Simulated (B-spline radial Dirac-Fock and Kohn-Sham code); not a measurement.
Model: Dirac-Fock orbitals of the configuration average with a finite nucleus. Program: a B-spline atomic structure program.

Question: This computed X-ray form factor belongs to an atom or ion in its tabulated ground configuration. Which?

| sin θ/λ (Å⁻¹) | f₀ |
| --- | --- |
| 0.1 | 31.860 |
| 0.2 | 31.449 |
| 0.25 | 31.147 |
| 0.3 | 30.786 |
| 0.35 | 30.371 |
| 0.45 | 29.396 |
| 0.5 | 28.847 |
| 0.6 | 27.656 |
| 3.5 | 5.938 |

Answer: Er³⁶⁺, with 32 electrons in [Ar] 3d10 4s2 4p2. f₀ tends to the number of electrons as s goes to zero, which the first rows give only roughly, and the rate of fall reflects the nuclear charge, 68.

Question: This computed X-ray form factor belongs to an atom or ion in its tabulated ground configuration. Which?

```
sin θ/λ (Å⁻¹)      f₀
          0.2  38.470
          0.3  37.825
         0.35  37.416
          0.5  35.885
          0.8  31.850
          1.2  25.905
            4   7.953
            5   5.847
            6   4.861
```

Answer: Ra⁴⁹⁺, with 39 electrons in [Kr] 4d3. f₀ tends to the number of electrons as s goes to zero, which the first rows give only roughly, and the rate of fall reflects the nuclear charge, 88.
